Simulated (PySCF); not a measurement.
All values below come from PBE-D3(BJ)/def2-TZVP // PBE0-D4/def2-TZVP run with PySCF. All species are isolated molecules in the gas phase. One relaxed conformer stands for a flexible species; it need not be the lowest. Delta-SCF ions had no search for a lower state. Excitations are Tamm–Dancoff values on a coarser integration grid. The basis has no diffuse functions, so Rydberg states are missing or too high.

Reference species (SMILES): `NC1CC1` (neutral, multiplicity 1).

vertical ionisation energy (Delta-SCF): 8.97 eV
S1 excitation (TDA): 6.04 eV

Changed species: `C(/C)=N/C`.

What does the change do to the vertical ionisation energy (Delta-SCF) and S1 excitation (TDA)?

the vertical ionisation energy (Delta-SCF) stays essentially unchanged; the S1 excitation (TDA) falls by 1.28 eV, to 4.76 eV.
